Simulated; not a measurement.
Reactions of FHMgO, SMILES `[OH][Mg][F]`.

Isolated molecules relaxed with PBE0-D4/def2-TZVP; ΔE leaves out vibrations. CCSD(T)/CBS is the MP2 limit (def2-TZVPP, def2-QZVPP) plus CCSD(T) − MP2 in def2-TZVPP, frozen cores. This one scheme is used for every species. Functionals use def2-TZVPP. B3LYP here is the variant with VWN-RPA as its local correlation; programs differ in this. def2 core potentials past Kr. For Br, Cd, Ga, Ge, Mg, Sn outer-core shells are correlated without core-valence functions, which leaves a few kJ/mol of doubt a bond. Scalar relativity is left out up to krypton. One conformer a species, not always the lowest.

| reaction | PBE-D4 (kcal/mol) | B3LYP-D4 (kcal/mol) | B2PLYP (kcal/mol) | CCSD/CBS(def2) (kcal/mol) |
| --- | --- | --- | --- | --- |
| `[OH][Mg][F]` + CH₃SH → `C[S][Mg][F]` + H₂O | -0.7 | 1.4 | 2.0 | 1.4 |
| `[OH][Mg][F]` + `C[O][Sn][F]` → `[F][Mg][F]` + `C[O][Sn][OH]` | -3.3 | -2.5 | -2.5 | -2.5 |
| `[OH][Mg][F]` + `[SiH3][O][GaH][Br]` → `[OH][Mg][Br]` + `[F][GaH][O][SiH3]` | 3.5 | 3.0 | 1.8 | 2.7 |
| `[OH][Mg][F]` + `[Cl][Cd][Br]` → `[F][Mg][Br]` + `[OH][Cd][Cl]` | 9.6 | 11.9 | 11.5 | 13.5 |
| `[OH][Mg][F]` + `N[C](F)(F)[GeH3]` → `[NH2][Mg][OH]` + `F[C](F)(F)[GeH3]` | 27.0 | 27.6 | 27.2 | 28.3 |
| `[OH][Mg][F]` + `[SiH3]N[SiH3]` → `[OH][Mg][N]([SiH3])[SiH3]` + H–F | 19.9 | 21.5 | 21.8 | 19.0 |
| `[OH][Mg][F]` + `COC(N)(O)F` → `[OH][Mg][OH]` + `COC(N)(F)F` | 15.7 | 15.4 | 15.1 | 15.3 |

Problem. Give the CCSD(T)/CBS values in the same order. (Estimate.)

Solution. The calculation gave: 0.9, -2.9, 3.1, 12.7, 28.3, 18.0, 15.6 kcal/mol.

Largest T1 diagnostic: 0.017, for `C[O][Sn][F]`.

Wall-clock times of runs on species here (2 to 12 atoms): PBE-D4/def2-TZVPP single point (22 runs), 0.2 to 3.6 s each on 2 to 4 threads; PBE0-D4/def2-TZVP vibrational analysis (19 runs), 0.8 s to 2.8 min each on 2 to 4 threads, plus one NVIDIA H100 GPU for one of the runs. They ran on various AMD EPYC, Arm Neoverse and Intel Xeon processors (where recorded). Some hosts and some GPUs were shared, and the program was a development build.
